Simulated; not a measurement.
Results of a calculation; reference values are marked as such.
The nobelium ion No58+, 44 electrons, occupied as [Kr] 4d8. Code: a radial shooting solver on a logarithmic mesh with Libxc functionals. Model: non-relativistic Kohn-Sham, BLYP, spin-unpolarised, spherical densities, point nucleus; relativity is left out, which matters for an element this heavy.

Radial electron density D(r) = 4 pi r^2 rho(r):

```
   r/bohr * D(r) (the largest magnitude, 190, reaches the edge; | marks zero)
  0.00144 |   *
 0.001831 |     *
 0.002327 |        *
 0.002958 |            *
 0.003761 |                 *
 0.004781 |                       *
 0.006078 |                             *
 0.007726 |                                  *
 0.009744 |                                     *
  0.01239 |                                     *
  0.01575 |                                    *
  0.02002 |                                   *
  0.02545 |                                       *
  0.03235 |                                               *
  0.04113 |                                                      *
  0.05228 |                                                     *
  0.06593 |                                                *
  0.08382 |                                               *
   0.1066 |                                                   *
   0.1355 |                                           *
   0.1722 |                           *
   0.2189 |                      *
   0.2783 |                       *
   0.3538 |              *
   0.4461 |   *
   0.5672 *
    0.721 *
   0.9166 *
```

D(r) has 4 maxima, at r = 0.0112, 0.0456, 0.107, 0.263 bohr, and minima at 0.0186, 0.0755, 0.209 bohr, inside which lie 1.89, 11.58, 29.38 electrons.

The calculation behind this needed 0.08 s of wall time on one thread (processor not recorded).
